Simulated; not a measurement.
Relaxation of Si4C3 with RKS r2SCAN-D4/def2-SVP.

```sh
$ dft run in.yaml --threads 4 --pin off --events-out ev --progress --plain --max-ram 4787MiB
```

```yaml
crystal:
  periodic: [false, false, false]
  atoms:
    - {symbol: Si, position_ang: [1.517540, -0.259770, 1.593670]}
    - {symbol: Si, position_ang: [-2.376730, 1.269770, -0.692550]}
    - {symbol: Si, position_ang: [-0.989060, -0.145190, -1.691550]}
    - {symbol: Si, position_ang: [0.929780, -1.161470, -1.133340]}
    - {symbol: C, position_ang: [-1.093740, 1.041800, 0.637650]}
    - {symbol: C, position_ang: [2.076750, -1.299320, 0.186900]}
    - {symbol: C, position_ang: [-0.064550, 0.554170, 1.099220]}
basis:
  gaussian: {orbitals: def2-SVP}
hamiltonian: {xc: r2scan, dispersion: d4}
scf: {lower_state_search: "off"}
output: {orbitals: {seedname: orbitals}}
relax: {f_tol: 0.02, max_steps: 100}
```

It took 70 s on 4 threads of Arm Neoverse V1 on a shared host.

Positions (Å) and forces (eV/Å) at steps 1, 2, 3, 4, 5, 6, 7, 8, 9, 10, 11, 12, 13, 14, 15, 16, 17, 18, 19, 20, 21, 22, 23, 24, 25, 26, 27, 28, 29, 30, 31, 32, 34, 35 of 35:

```xyz
7
step=1 energy=-34595.6537 eV
Si    1.518   -0.260    1.594   -0.209   -0.057   -0.391
Si   -2.377    1.270   -0.693   -0.611    0.835    0.849
Si   -0.989   -0.145   -1.692   -0.306    0.150   -0.090
Si    0.930   -1.161   -1.133    1.756   -0.599    1.208
C    -1.094    1.042    0.638   -2.934    0.869   -2.319
C     2.077   -1.299    0.187   -0.720    0.227   -0.539
C    -0.065    0.554    1.099    3.023   -1.425    1.283
7
step=2 energy=-34596.1307 eV
Si    1.512   -0.272    1.559   -0.386   -0.011   -0.549
Si   -2.484    1.356   -0.668   -0.058    0.205    0.316
Si   -0.983   -0.096   -1.575   -0.431    0.593    0.653
Si    1.002   -1.189   -1.086    0.477   -0.007    0.655
C    -1.124    1.019    0.550   -0.773   -0.140   -1.332
C     2.140   -1.329    0.209    0.455   -0.276    0.051
C    -0.063    0.511    1.012    0.717   -0.364    0.207
7
step=3 energy=-34596.5763 eV
Si    1.500   -0.291    1.503   -0.828    0.173   -0.788
Si   -2.614    1.460   -0.639    0.567   -0.374    0.005
Si   -0.983   -0.013   -1.397   -0.397    0.480    0.451
Si    1.075   -1.202   -1.010   -0.246    0.300    0.280
C    -1.162    0.979    0.415    0.842   -0.553    0.103
C     2.251   -1.383    0.248    0.768   -0.395    0.244
C    -0.067    0.450    0.881   -0.706    0.369   -0.296
7
step=4 energy=-34596.5903 eV
Si    1.413   -0.274    1.411    0.727   -0.451    0.073
Si   -2.624    1.494   -0.589    0.041   -0.171   -0.300
Si   -0.976    0.031   -1.291   -0.263   -0.285   -0.970
Si    1.116   -1.201   -0.953   -0.458    0.056   -0.519
C    -1.170    0.948    0.347    0.689    0.251    1.525
C     2.305   -1.408    0.275    0.824   -0.236    0.648
C    -0.065    0.410    0.800   -1.559    0.837   -0.457
7
step=5 energy=-34596.7194 eV
Si    1.446   -0.294    1.415   -0.243    0.022   -0.284
Si   -2.625    1.484   -0.613    0.040   -0.112   -0.176
Si   -1.005    0.029   -1.337   -0.048   -0.038   -0.148
Si    1.116   -1.203   -0.956   -0.074    0.047   -0.006
C    -1.183    0.976    0.388    0.269    0.050    0.494
C     2.341   -1.429    0.280    0.024    0.043    0.125
C    -0.090    0.438    0.823    0.031   -0.013   -0.004
7
step=6 energy=-34596.7337 eV
Si    1.420   -0.308    1.392   -0.141    0.024   -0.250
Si   -2.622    1.478   -0.629   -0.042   -0.038   -0.162
Si   -0.979    0.029   -1.295   -0.079   -0.012   -0.117
Si    1.127   -1.237   -0.977    0.098   -0.017    0.020
C    -1.196    1.006    0.416    0.222   -0.022    0.343
C     2.354   -1.411    0.275   -0.082    0.026    0.059
C    -0.104    0.444    0.818    0.024    0.039    0.108
7
step=7 energy=-34596.7408 eV
Si    1.364   -0.293    1.272    0.164   -0.218   -0.194
Si   -2.618    1.453   -0.698    0.044   -0.015    0.190
Si   -0.901    0.018   -1.135   -0.122    0.219    0.024
Si    1.240   -1.307   -1.104    0.396   -0.219    0.391
C    -1.266    1.093    0.544   -0.004   -0.153   -0.588
C     2.335   -1.451    0.305   -0.350    0.213   -0.301
C    -0.155    0.487    0.815   -0.127    0.174    0.478
7
step=8 energy=-34596.7233 eV rejected
Si    1.287   -0.327    1.189   -0.764    0.433   -0.123
Si   -2.631    1.443   -0.691    0.018   -0.061   -0.245
Si   -0.773    0.058   -1.023   -0.725    0.201   -0.317
Si    1.319   -1.480   -1.165    0.007    0.082   -0.058
C    -1.313    1.137    0.530   -0.823    0.374   -0.174
C     2.335   -1.384    0.263    0.331   -0.195    0.211
C    -0.225    0.553    0.897    1.958   -0.835    0.707
7
step=9 energy=-34596.7754 eV
Si    1.347   -0.310    1.262   -0.037    0.018   -0.034
Si   -2.636    1.477   -0.656   -0.030   -0.068   -0.177
Si   -0.897    0.046   -1.155   -0.170   -0.001   -0.207
Si    1.258   -1.361   -1.076   -0.107   -0.120   -0.448
C    -1.261    1.060    0.463    0.214    0.137    0.576
C     2.349   -1.415    0.286    0.259    0.011    0.429
C    -0.160    0.504    0.875   -0.128    0.023   -0.139
7
step=10 energy=-34596.8080 eV
Si    1.314   -0.322    1.226   -0.060   -0.033   -0.205
Si   -2.646    1.469   -0.669    0.085    0.006    0.047
Si   -0.880    0.067   -1.118   -0.110   -0.028   -0.049
Si    1.307   -1.434   -1.118    0.161    0.033    0.110
C    -1.281    1.105    0.507   -0.135    0.022    0.019
C     2.367   -1.400    0.296   -0.075   -0.019    0.033
C    -0.182    0.515    0.875    0.134    0.018    0.045
7
step=11 energy=-34596.8281 eV
Si    1.281   -0.327    1.150   -0.169    0.079   -0.105
Si   -2.659    1.482   -0.656   -0.017    0.054    0.055
Si   -0.887    0.072   -1.082   -0.117    0.074    0.011
Si    1.399   -1.481   -1.146    0.188   -0.028    0.182
C    -1.310    1.135    0.530   -0.262    0.025   -0.245
C     2.379   -1.422    0.328   -0.153    0.035   -0.101
C    -0.203    0.539    0.875    0.531   -0.238    0.202
7
step=12 energy=-34596.8627 eV
Si    1.228   -0.329    1.046    0.092   -0.177   -0.235
Si   -2.698    1.531   -0.612    0.050    0.014    0.138
Si   -0.924    0.099   -1.057   -0.101    0.128    0.051
Si    1.562   -1.584   -1.177    0.302    0.038    0.595
C    -1.346    1.157    0.538   -0.526    0.191   -0.392
C     2.405   -1.438    0.380   -0.448    0.182   -0.328
C    -0.227    0.563    0.881    0.631   -0.376    0.171
7
step=13 energy=-34596.9321 eV
Si    1.187   -0.344    0.933    0.198   -0.221   -0.157
Si   -2.744    1.593   -0.548   -0.015    0.046    0.124
Si   -0.991    0.139   -1.058   -0.033    0.104    0.087
Si    1.732   -1.679   -1.165    0.356   -0.047    0.518
C    -1.376    1.174    0.534   -0.358    0.162   -0.249
C     2.438   -1.447    0.436   -0.539    0.250   -0.365
C    -0.246    0.564    0.868    0.391   -0.294    0.041
7
step=14 energy=-34597.0149 eV
Si    1.152   -0.362    0.837    0.157   -0.145   -0.081
Si   -2.789    1.652   -0.487    0.078    0.014    0.168
Si   -1.050    0.179   -1.060   -0.013    0.075    0.086
Si    1.898   -1.779   -1.148    0.337   -0.066    0.421
C    -1.401    1.191    0.535   -0.203    0.091   -0.144
C     2.451   -1.438    0.475   -0.361    0.109   -0.376
C    -0.262    0.556    0.848    0.005   -0.078   -0.074
7
step=15 energy=-34597.0907 eV
Si    1.119   -0.376    0.755    0.007   -0.016   -0.064
Si   -2.821    1.703   -0.428   -0.212    0.150    0.007
Si   -1.101    0.221   -1.058    0.036   -0.005    0.025
Si    2.064   -1.888   -1.126    0.229   -0.076    0.194
C    -1.430    1.212    0.539    0.107   -0.045    0.075
C     2.458   -1.423    0.493   -0.291    0.127   -0.155
C    -0.288    0.550    0.825    0.123   -0.134   -0.082
7
step=16 energy=-34597.1373 eV
Si    1.086   -0.383    0.670    0.340   -0.206   -0.057
Si   -2.873    1.770   -0.367    0.478   -0.211    0.254
Si   -1.141    0.248   -1.058   -0.142    0.114    0.023
Si    2.232   -1.989   -1.102    0.199    0.090    0.511
C    -1.444    1.223    0.548   -0.307    0.113   -0.199
C     2.442   -1.404    0.515   -0.026   -0.220   -0.510
C    -0.300    0.535    0.794   -0.542    0.320   -0.022
7
step=17 energy=-34597.1862 eV
Si    1.074   -0.388    0.592    0.254   -0.108    0.019
Si   -2.882    1.848   -0.300    0.173   -0.129    0.153
Si   -1.248    0.289   -1.087    0.014    0.023    0.020
Si    2.398   -2.084   -1.046    0.121    0.022    0.222
C    -1.466    1.216    0.556   -0.024    0.122   -0.066
C     2.452   -1.386    0.524   -0.063   -0.103   -0.269
C    -0.328    0.505    0.760   -0.475    0.173   -0.078
7
step=18 energy=-34597.2150 eV
Si    1.064   -0.379    0.554    0.163    0.056    0.027
Si   -2.945    1.832   -0.207   -0.027    0.156   -0.030
Si   -1.287    0.365   -1.117   -0.040   -0.022    0.032
Si    2.564   -2.187   -1.002    0.043    0.080    0.248
C    -1.461    1.270    0.549   -0.220   -0.087    0.031
C     2.417   -1.411    0.519   -0.101   -0.103   -0.260
C    -0.352    0.511    0.704    0.184   -0.079   -0.049
7
step=19 energy=-34597.2625 eV
Si    1.104   -0.319    0.482    0.455   -0.025    0.058
Si   -2.959    1.931   -0.112   -0.027    0.022   -0.046
Si   -1.388    0.372   -1.119   -0.076   -0.118   -0.295
Si    2.746   -2.236   -0.935    0.035   -0.012    0.093
C    -1.484    1.258    0.539    0.267    0.049    0.351
C     2.362   -1.458    0.533   -0.023   -0.055   -0.140
C    -0.381    0.452    0.611   -0.630    0.138   -0.022
7
step=20 energy=-34597.3206 eV
Si    1.150   -0.263    0.439    0.279    0.069    0.019
Si   -2.971    2.012   -0.016    0.110   -0.083   -0.024
Si   -1.499    0.401   -1.155   -0.084    0.049   -0.015
Si    2.916   -2.303   -0.866   -0.245    0.354    0.706
C    -1.493    1.264    0.546    0.536   -0.273    0.072
C     2.331   -1.489    0.538    0.118   -0.301   -0.715
C    -0.433    0.379    0.514   -0.712    0.184   -0.045
7
step=21 energy=-34597.3680 eV
Si    1.177   -0.218    0.379    0.178   -0.016    0.043
Si   -2.948    2.076    0.056    0.183   -0.149    0.016
Si   -1.583    0.435   -1.187   -0.044    0.094    0.122
Si    3.002   -2.342   -0.784   -0.208    0.282    0.524
C    -1.489    1.239    0.557    0.523   -0.472   -0.144
C     2.326   -1.476    0.536    0.024   -0.164   -0.556
C    -0.486    0.286    0.444   -0.655    0.425   -0.006
7
step=22 energy=-34597.4163 eV
Si    1.188   -0.167    0.331   -0.069    0.152   -0.032
Si   -2.948    2.061    0.146   -0.088    0.102    0.055
Si   -1.655    0.526   -1.221    0.047   -0.046   -0.024
Si    3.114   -2.436   -0.648    0.041   -0.020    0.052
C    -1.474    1.210    0.566    0.040   -0.137   -0.024
C     2.285   -1.455    0.458    0.085   -0.162   -0.046
C    -0.511    0.260    0.368   -0.055    0.110    0.019
7
step=23 energy=-34597.4353 eV
Si    1.206   -0.125    0.242    0.082    0.002    0.057
Si   -2.992    2.030    0.238   -0.046    0.028    0.026
Si   -1.672    0.599   -1.244    0.014   -0.005    0.012
Si    3.208   -2.520   -0.520   -0.072    0.088    0.147
C    -1.489    1.192    0.577    0.133   -0.061   -0.064
C     2.235   -1.472    0.398    0.143   -0.135   -0.199
C    -0.495    0.296    0.309   -0.255    0.084    0.022
7
step=24 energy=-34597.4289 eV rejected
Si    1.197   -0.123    0.193    0.018   -0.095    0.028
Si   -3.017    2.043    0.311    0.132   -0.080    0.000
Si   -1.725    0.662   -1.258    0.020    0.020    0.072
Si    3.350   -2.584   -0.400   -0.788    0.761    0.548
C    -1.497    1.193    0.579   -0.068    0.069   -0.043
C     2.207   -1.496    0.313    0.682   -0.614   -0.592
C    -0.515    0.305    0.263    0.005   -0.060   -0.012
7
step=25 energy=-34597.4461 eV
Si    1.200   -0.129    0.264   -0.145    0.072   -0.059
Si   -3.006    2.042    0.262    0.046   -0.012   -0.011
Si   -1.708    0.626   -1.254    0.085   -0.017    0.066
Si    3.277   -2.563   -0.465   -0.075    0.106    0.131
C    -1.495    1.201    0.568    0.002   -0.023    0.058
C     2.242   -1.474    0.324    0.054   -0.110   -0.130
C    -0.511    0.297    0.301    0.033   -0.015   -0.056
7
step=26 energy=-34597.4587 eV
Si    1.190   -0.127    0.230   -0.042    0.008   -0.055
Si   -3.009    2.047    0.296    0.045   -0.021   -0.003
Si   -1.718    0.654   -1.253    0.040   -0.006   -0.015
Si    3.337   -2.580   -0.387   -0.055    0.067    0.092
C    -1.498    1.194    0.577   -0.029    0.023    0.066
C     2.215   -1.486    0.260    0.050   -0.057   -0.092
C    -0.517    0.298    0.278   -0.009   -0.014    0.007
7
step=27 energy=-34597.4636 eV
Si    1.168   -0.135    0.154   -0.011    0.008    0.014
Si   -3.018    2.047    0.341    0.007    0.022   -0.007
Si   -1.722    0.707   -1.255   -0.020    0.018    0.045
Si    3.417   -2.615   -0.267   -0.522    0.503    0.225
C    -1.508    1.191    0.596   -0.011   -0.043   -0.040
C     2.199   -1.490    0.168    0.470   -0.471   -0.240
C    -0.537    0.295    0.262    0.088   -0.037    0.002
7
step=28 energy=-34597.4170 eV rejected
Si    1.145   -0.125    0.106   -0.217   -0.470   -0.052
Si   -2.907    2.159    0.371    0.043   -0.014    0.057
Si   -1.751    0.734   -1.246   -0.031   -0.080   -0.208
Si    3.494   -2.528   -0.104    0.052   -0.047    0.001
C    -1.496    1.137    0.607   -0.172   -0.272    0.126
C     2.151   -1.504    0.006   -0.072    0.217    0.043
C    -0.637    0.126    0.259    0.398    0.666    0.033
7
step=29 energy=-34597.4656 eV
Si    1.157   -0.143    0.136   -0.082   -0.014   -0.004
Si   -2.960    2.125    0.349   -0.051   -0.145    0.057
Si   -1.748    0.714   -1.250    0.020    0.065   -0.014
Si    3.461   -2.582   -0.183   -0.095    0.086    0.042
C    -1.540    1.124    0.618    0.140    0.231   -0.116
C     2.187   -1.496    0.081    0.096   -0.071   -0.038
C    -0.556    0.257    0.249   -0.027   -0.153    0.074
7
step=30 energy=-34597.4781 eV
Si    1.170   -0.126    0.082    0.001   -0.056    0.011
Si   -2.995    2.049    0.403   -0.048    0.027   -0.011
Si   -1.747    0.754   -1.264    0.028    0.001    0.105
Si    3.450   -2.596   -0.103   -0.010    0.004    0.013
C    -1.498    1.155    0.604   -0.245    0.195    0.060
C     2.161   -1.509    0.039    0.050   -0.006   -0.022
C    -0.541    0.273    0.238    0.224   -0.165   -0.156
7
step=31 energy=-34597.4813 eV
Si    1.162   -0.145    0.083   -0.041    0.027   -0.046
Si   -3.002    2.053    0.421    0.017   -0.007    0.000
Si   -1.763    0.771   -1.260    0.034   -0.001    0.030
Si    3.458   -2.614   -0.056    0.001    0.018   -0.001
C    -1.503    1.157    0.606   -0.007   -0.032   -0.001
C     2.191   -1.495   -0.007   -0.003   -0.040    0.027
C    -0.543    0.273    0.213   -0.001    0.034   -0.009
7
step=32 energy=-34597.4825 eV
Si    1.161   -0.148    0.054   -0.014    0.011    0.007
Si   -3.000    2.050    0.437    0.014   -0.006    0.009
Si   -1.763    0.789   -1.262    0.014   -0.014   -0.007
Si    3.467   -2.602   -0.041   -0.003    0.008    0.003
C    -1.502    1.150    0.607    0.033   -0.028   -0.005
C     2.178   -1.508    0.006    0.029   -0.032   -0.008
C    -0.542    0.270    0.200   -0.073    0.061    0.001
7
step=34 energy=-34597.4828 eV
Si    1.154   -0.159    0.050   -0.026    0.017    0.004
Si   -2.996    2.053    0.445   -0.011    0.008    0.000
Si   -1.765    0.795   -1.264   -0.001    0.001    0.001
Si    3.481   -2.592   -0.026   -0.001    0.002    0.001
C    -1.502    1.149    0.608    0.003    0.006    0.003
C     2.174   -1.518   -0.007    0.004   -0.009   -0.001
C    -0.546    0.271    0.194    0.033   -0.027   -0.007
7
step=35 energy=-34597.4829 eV
Si    1.152   -0.161    0.048    0.000    0.002    0.001
Si   -2.995    2.056    0.447    0.001    0.000    0.000
Si   -1.766    0.797   -1.264   -0.003    0.002   -0.002
Si    3.483   -2.590   -0.023    0.001    0.001    0.000
C    -1.502    1.148    0.608   -0.004    0.006    0.001
C     2.174   -1.519   -0.008   -0.001   -0.001   -0.001
C    -0.548    0.268    0.192    0.007   -0.009    0.000
```

The restricted singlet is unstable towards broken spin symmetry in Hartree–Fock (as tested in another run); at r2SCAN-D4/def2-SVP this wasn't settled. Another isomer (singlet) lies 1.90 eV lower at PBE0-D4/def2-TZVP; other spin states weren't run for this one.
